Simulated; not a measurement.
Input:

Input:
```yaml
crystal:
  periodic: [false, false, false]
  atoms:
    - {symbol: Ta, position_ang: [-0.00000000, -0.00000000, -0.13332908]}
    - {symbol: C, position_ang: [0.00000000, 0.00000000, 1.62217045]}
basis:
  gaussian:
    orbitals: def2-TZVP
hamiltonian:
  xc: {name: wB97X-V}
magnetization: {spin_polarized: true, initial_magnetization: 1}
relax: {f_tol: 0.003, max_steps: 100}
```

Task: Predict the final energy.

Result: -94.81756 Eh (wB97X-V/def2-TZVP). The basis has 71 functions.

The spin state was set by rule; other spins were not relaxed.

The determinant is spin-contaminated: <S^2> is 0.90 against 0.75 for a pure state.
